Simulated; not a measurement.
Two isomers of C3H7BFN: A = `C=CB(N)CF`, B = `BC(CF)N=C`.

Gas-phase electronic energies from the program, PBE0-D4/def2-TZVP geometries. CCSD(T)/CBS adds triple-zeta CCSD(T) − MP2 to the extrapolated MP2 energy (def2 sets, frozen cores). Functionals use def2-TZVPP. B3LYP here is the variant with VWN-RPA as its local correlation; programs differ in this. Each species was taken in one conformer, which may not be the lowest.

(1) Which isomer does CCSD(T)/CBS put lower? Give the gap. (Best estimate.)

(2) Give E(B) − E(A) in kJ/mol with PBE0-D4, B3LYP-D4, CCSD/def2-TZVPP, PBE-D4, B3LYP, HF/def2-TZVPP, MP2/def2-TZVPP. (Best estimate.)

Largest T1 diagnostic: 0.012.

## Answers

(1) The calculation gave: A, by 248.6 kJ/mol.

(2) The calculation gave: PBE0-D4 249.6, B3LYP-D4 249.1, CCSD/def2-TZVPP 242.9, PBE-D4 247.1, B3LYP 250.2, HF/def2-TZVPP 237.2, MP2/def2-TZVPP 246.1. None reverses the order clearly.

In def2-TZVPP, CCSD(T) changes the Hartree–Fock value by +5.3 kJ/mol (the triples alone add −0.4 kJ/mol) and MP2 changes it by +8.9 kJ/mol.

Wall-clock times of runs on species here (13 atoms): PBE-D4/def2-TZVPP single point (2 runs), 3 s each; CCSD(T)/def2-TZVPP single point (2 runs), 5 to 5.8 min each. They ran on 4 threads of Arm Neoverse V1 or Arm Neoverse V2. The hosts were shared, and the program was a development build.
